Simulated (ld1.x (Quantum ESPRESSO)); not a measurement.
**An odd input for ld1.x (Quantum ESPRESSO) 7.5 (U (Z = 92))**

Command:

```bash
ld1.x < U.in > U.out
```

Input:

```
&input
   title='U', zed=92., rel=1, dft='WC', iswitch=3, tr2=1e-20,
   config='[Rn] 5f3 6d1 7s1 7p0',
   nld=4, rlderiv=3.95, eminld=-6.0, emaxld=5.0, deld=0.02
 /
 &inputp
   pseudotype=3, lpaw=.true., tm=.true., lloc=-1, rcloc=1.85,
   nlcc=.true.,
   which_augfun='BESSEL', rmatch_augfun=0.95,
   file_pseudopw='U.UPF', file_wfcaegen='ae.wfc', file_wfcncgen='nc.wfc', file_beta='beta', file_chi='chi', file_wfcusgen='us.wfc'
 /
8
6S  1  0   2.00   0.00  1.85  2.05  0.0
7S  2  0   1.00   0.00  1.85  2.05  0.0
6P  2  1   6.00   0.00  3.00  3.65  0.0
7P  3  1   0.00   0.00  3.00  3.65  0.0
6D  3  2   1.00   0.00  2.25  2.85  0.0
6D  3  2   0.00   1.20  2.25  2.85  0.0
5F  4  3   3.00   0.00  1.10  1.45  0.0
5F  4  3   0.00  -0.05  1.10  1.45  0.0
 &test
   configts(1)='5f3 6s2 6p6 6d1 7s1 7p0'
 /
```

This is an input that runs to its end, with one change: threshold tr2=1e-20.

Task: How does the run end?

Result: The program runs through. The occupied levels of the test differ from the all-electron ones by at most 0.00034 Ry (unchanged input: 0.00034 Ry). Messages: warning: convergence not achieved.

```
     eps = 5.9E-21  iter = 35

     Etot =  -55954.317138 Ry,  -27977.158569 Ha, -761297.267890 eV
     Etotps = -1024.064489 Ry,    -512.032244 Ha,  -13933.107172 eV

     Ekin =     211.666050 Ry,     105.833025 Ha,    2879.863319 eV
     Encl =    -377.071542 Ry,    -188.535771 Ha,   -5130.319688 eV
     Ehrt =      81.424281 Ry,      40.712141 Ha,    1107.833785 eV
     Ecxc =    -940.083278 Ry,    -470.041639 Ha,  -12790.484587 eV
     (Ecc =     -24.147451 Ry,     -12.073726 Ha,    -328.542815 eV)

     ---------------------- End of pseudopotential test ----------------------
```

Time and hardware: of two timed runs behind this, the shorter took 4 s of wall time and the longer 7.9 s, on one thread (processor not recorded).
